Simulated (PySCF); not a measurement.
C3H11AlO, triplet, geometry from GFN2-xTB (such geometries of metal compounds can be far from the true shape) (a higher spin typed on purpose: for a closed-shell molecule this is an excited state); HF/STO-3G (PySCF).

Input for PySCF:
```python
from pyscf import gto, scf

mol = gto.Mole()
mol.atom = '''
    Al    0.05814872   -0.68859355   -0.14483192
    C     1.27096724    0.87804515   -1.06486518
    H     2.33077306    0.74748280   -0.89608547
    H     0.94765779    1.85868433   -0.73040790
    H     1.03254394    0.73804567   -2.11170529
    C     1.49979497   -0.21781381    1.47134474
    H     1.71703495    0.80833994    1.76291565
    H     2.42058536   -0.72152990    1.19138237
    H     1.04116652   -0.75212693    2.30360716
    C    -1.49003158   -0.30049849   -1.49662563
    H    -1.75923201    0.74068993   -1.72039361
    H    -2.41121023   -0.80993780   -1.18749397
    H    -1.20168616   -0.75521844   -2.44918483
    O    -1.19980081    0.40647946    1.19325913
    H    -1.97186072    0.75902959    0.74104843
    H    -0.98768307    0.92802433    1.97393601
'''
mol.basis = 'sto-3g'
mol.spin = 2
mol.verbose = 4
mol.build()

mf = scf.UHF(mol)
mf.init_guess = 'huckel'
mf.kernel()
```

Question: What does PySCF print? Leave out banner, timings and long lists.

Answer: 
```
PySCF version 2.14.0

[INPUT] verbose = 4
[INPUT] num. atoms = 16
[INPUT] num. electrons = 50
[INPUT] charge = 0
[INPUT] spin (= nelec alpha-beta = 2S) = 2
[INPUT] symmetry False subgroup None
[INPUT] Mole.unit = angstrom
[INPUT] Symbol           X                Y                Z      unit          X                Y                Z       unit  Magmom
[INPUT]  1 Al     0.058148720000  -0.688593550000  -0.144831920000 AA    0.109885155294  -1.301253220642  -0.273692662895 Bohr   0.0
[INPUT]  2 C      1.270967240000   0.878045150000  -1.064865180000 AA    2.401779996894   1.659264858503  -2.012303549786 Bohr   0.0
[INPUT]  3 H      2.330773060000   0.747482800000  -0.896085470000 AA    4.404522741914   1.412537774823  -1.693356122502 Bohr   0.0
[INPUT]  4 H      0.947657790000   1.858684330000  -0.730407900000 AA    1.790813682911   3.512404335721  -1.380270890219 Bohr   0.0
[INPUT]  5 H      1.032543940000   0.738045670000  -2.111705290000 AA    1.951225258179   1.394704183721  -3.990544653895 Bohr   0.0
[INPUT]  6 C      1.499794970000  -0.217813810000   1.471344740000 AA    2.834201736300  -0.411608447048   2.780438593419 Bohr   0.0
[INPUT]  7 H      1.717034950000   0.808339940000   1.762915650000 AA    3.244725801806   1.527541102147   3.331427759210 Bohr   0.0
[INPUT]  8 H      2.420585360000  -0.721529900000   1.191382370000 AA    4.574243391532  -1.363493901685   2.251386388935 Bohr   0.0
[INPUT]  9 H      1.041166520000  -0.752126930000   2.303607160000 AA    1.967519572866  -1.421313908610   4.353186630987 Bohr   0.0
[INPUT] 10 C     -1.490031580000  -0.300498490000  -1.496625630000 AA   -2.815751603153  -0.567859846945  -2.828212551705 Bohr   0.0
[INPUT] 11 H     -1.759232010000   0.740689930000  -1.720393610000 AA   -3.324466688468   1.399701110923  -3.251072749352 Bohr   0.0
[INPUT] 12 H     -2.411210230000  -0.809937800000  -1.187493970000 AA   -4.556526963450  -1.530560619933  -2.244038377872 Bohr   0.0
[INPUT] 13 H     -1.201686160000  -0.755218440000  -2.449184830000 AA   -2.270857730080  -1.427156015821  -4.628288557139 Bohr   0.0
[INPUT] 14 O     -1.199800810000   0.406479460000   1.193259130000 AA   -2.267294934931   0.768134854661   2.254932951337 Bohr   0.0
[INPUT] 15 H     -1.971860720000   0.759029590000   0.741048430000 AA   -3.726276716588   1.434358045541   1.400378577739 Bohr   0.0
[INPUT] 16 H     -0.987683070000   0.928024330000   1.973936010000 AA   -1.866450500170   1.753711820633   3.730198446317 Bohr   0.0

nuclear repulsion = 231.461851049154
number of shells = 28
number of NR pGTOs = 120
number of NR cGTOs = 40
basis = sto-3g
ecp = {}

******** <class 'pyscf.scf.uhf.UHF'> ********
method = UHF
initial guess = huckel
damping factor = 0
level_shift factor = 0
DIIS = <class 'pyscf.scf.diis.CDIIS'>
diis_start_cycle = 1
diis_space = 8
diis_damp = 0
SCF conv_tol = 1e-09
SCF conv_tol_grad = None
SCF max_cycles = 50
direct_scf = True
direct_scf_tol = 1e-13
number electrons alpha = 26  beta = 24
Set gradient conv threshold to 3.16228e-05
Initial guess from on-the-fly Huckel, doi:10.1021/acs.jctc.8b01089.
Spherically averaged atomic HF for {'H', 'C', 'Al', 'O'}

******** <class 'pyscf.scf.atom_hf.AtomSphAverageRHF'> ********
method = AtomSphAverageRHF
initial guess = minao
damping factor = 0
level_shift factor = 0
DIIS = <class 'pyscf.scf.diis.CDIIS'>
diis_start_cycle = 1
diis_space = 8
diis_damp = 0
SCF conv_tol = 1e-09
SCF conv_tol_grad = None
SCF max_cycles = 50
direct_scf = True
direct_scf_tol = 1e-13
atom = Al
Set gradient conv threshold to 3.16228e-05
Initial guess from minao.
init E= -238.575141485232
cycle= 1 E= -238.685893897757  delta_E= -0.111  |g|=    0  |ddm|= 0.214
cycle= 2 E= -238.686313973982  delta_E= -0.00042  |g|=    0  |ddm|= 0.0241
cycle= 3 E= -238.686313974697  delta_E= -7.14e-10  |g|=    0  |ddm|= 3.14e-05
Extra cycle  E= -238.686313974697  delta_E= 5.68e-14  |g|=    0  |ddm|= 4.18e-08
Atomic HF for atom  Al  converged. SCF energy = -238.686313974697

******** <class 'pyscf.scf.atom_hf.AtomSphAverageRHF'> ********
method = AtomSphAverageRHF
initial guess = minao
damping factor = 0
level_shift factor = 0
DIIS = <class 'pyscf.scf.diis.CDIIS'>
diis_start_cycle = 1
diis_space = 8
diis_damp = 0
SCF conv_tol = 1e-09
SCF conv_tol_grad = None
SCF max_cycles = 50
direct_scf = True
direct_scf_tol = 1e-13
atom = C
Set gradient conv threshold to 3.16228e-05
Initial guess from minao.
init E= -36.7517431777338
cycle= 1 E= -36.7619269638614  delta_E= -0.0102  |g|=    0  |ddm|= 0.0245
cycle= 2 E= -36.7619269638615  delta_E= -2.13e-14  |g|=    0  |ddm|= 1.91e-15
Extra cycle  E= -36.7619269638615  delta_E=    0  |g|=    0  |ddm|=    0
Atomic HF for atom  C  converged. SCF energy = -36.7619269638615

******** 1 electron system ********
Atomic HF for atom  H  converged. SCF energy = -0.466581849557275

******** <class 'pyscf.scf.atom_hf.AtomSphAverageRHF'> ********
method = AtomSphAverageRHF
initial guess = minao
damping factor = 0
level_shift factor = 0
DIIS = <class 'pyscf.scf.diis.CDIIS'>
diis_start_cycle = 1
diis_space = 8
diis_damp = 0
SCF conv_tol = 1e-09
SCF conv_tol_grad = None
SCF max_cycles = 50
direct_scf = True
direct_scf_tol = 1e-13
atom = O
Set gradient conv threshold to 3.16228e-05
Initial guess from minao.
init E= -73.1764948007123
cycle= 1 E= -73.2331923193787  delta_E= -0.0567  |g|=    0  |ddm|= 0.0752
cycle= 2 E= -73.2331923193787  delta_E=    0  |g|=    0  |ddm|= 9.02e-16
Extra cycle  E= -73.2331923193787  delta_E=    0  |g|=    0  |ddm|=    0
Atomic HF for atom  O  converged. SCF energy = -73.2331923193787

init E= -425.450387267008

cycle= 1 E= -429.152115634112  delta_E= -3.7  |g|= 1.43  |ddm|= 5.87
cycle= 2 E= -427.342073580959  delta_E= 1.81  |g|= 1.09  |ddm|= 5.71
cycle= 3 E= -430.547843891858  delta_E= -3.21  |g|= 0.76  |ddm|= 5.23
cycle= 4 E= -430.83380718447  delta_E= -0.286  |g|= 0.433  |ddm|= 0.631
cycle= 5 E= -430.949828150737  delta_E= -0.116  |g|= 0.187  |ddm|= 0.451

cycle= 6 E= -431.063783503947  delta_E= -0.114  |g|= 0.16  |ddm|= 0.871
cycle= 7 E= -431.149320172064  delta_E= -0.0855  |g|= 0.244  |ddm|= 0.527
cycle= 8 E= -431.239193555193  delta_E= -0.0899  |g|= 0.257  |ddm|= 0.696
cycle= 9 E= -431.223689319569  delta_E= 0.0155  |g|= 0.299  |ddm|= 0.174
cycle= 10 E= -431.208617437777  delta_E= 0.0151  |g|= 0.328  |ddm|= 0.127
cycle= 11 E= -431.207191573291  delta_E= 0.00143  |g|= 0.332  |ddm|= 0.09
cycle= 12 E= -431.208711891271  delta_E= -0.00152  |g|= 0.328  |ddm|= 0.0326
cycle= 13 E= -431.212612449763  delta_E= -0.0039  |g|= 0.321  |ddm|= 0.0867
cycle= 14 E= -431.227867758514  delta_E= -0.0153  |g|= 0.29  |ddm|= 0.0881
cycle= 15 E= -431.287990601093  delta_E= -0.0601  |g|= 0.0819  |ddm|= 0.367
cycle= 16 E= -431.294155737833  delta_E= -0.00617  |g|= 0.0126  |ddm|= 0.159
cycle= 17 E= -431.294501062444  delta_E= -0.000345  |g|= 0.00707  |ddm|= 0.043
cycle= 18 E= -431.294636140842  delta_E= -0.000135  |g|= 0.00557  |ddm|= 0.021
cycle= 19 E= -431.294743813758  delta_E= -0.000108  |g|= 0.0043  |ddm|= 0.0216
cycle= 20 E= -431.294874736031  delta_E= -0.000131  |g|= 0.00271  |ddm|= 0.0337
cycle= 21 E= -431.294941618972  delta_E= -6.69e-05  |g|= 0.00116  |ddm|= 0.0339
cycle= 22 E= -431.294950706585  delta_E= -9.09e-06  |g|= 0.000494  |ddm|= 0.0116
cycle= 23 E= -431.294952046903  delta_E= -1.34e-06  |g|= 0.000169  |ddm|= 0.00631
cycle= 24 E= -431.29495210907  delta_E= -6.22e-08  |g|= 6.24e-05  |ddm|= 0.000853
cycle= 25 E= -431.294952116999  delta_E= -7.93e-09  |g|= 2.45e-05  |ddm|= 0.000275
cycle= 26 E= -431.294952118253  delta_E= -1.25e-09  |g|= 8.08e-06  |ddm|= 8.83e-05
cycle= 27 E= -431.294952118436  delta_E= -1.83e-10  |g|= 2.72e-06  |ddm|= 5.98e-05
Extra cycle  E= -431.294952118449  delta_E= -1.33e-11  |g|= 1.54e-06  |ddm|= 6.51e-06
converged SCF energy = -431.294952118449  <S^2> = 2.0558612  2S+1 = 3.0370125
```
